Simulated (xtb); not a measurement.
Here is a job for xtb.
```
$ xtb mol.xyz --gfn 2 --etemp 3000 --json

# file mol.xyz
5

Ge     0.00000000    -0.00000000     0.00000000
H     -0.59006963    -0.86482524    -1.04966053
H      0.55512279    -0.84636567     1.08323401
H     -1.04872747     0.88859607     0.55539157
H      1.08367430     0.82259483    -0.58896505
```

Problem. Give the partial charges in atom order at the level GFN2-xTB in xtb.

Solution. Ge1 0.06, H2 -0.01, H3 -0.01, H4 -0.01, H5 -0.01

Problem. Predict the HOMO-LUMO gap from GFN2-xTB.

Solution. 8.62 eV

Problem. Estimate the dipole moment that GFN2-xTB returns for this input.

Solution. 0.00 D
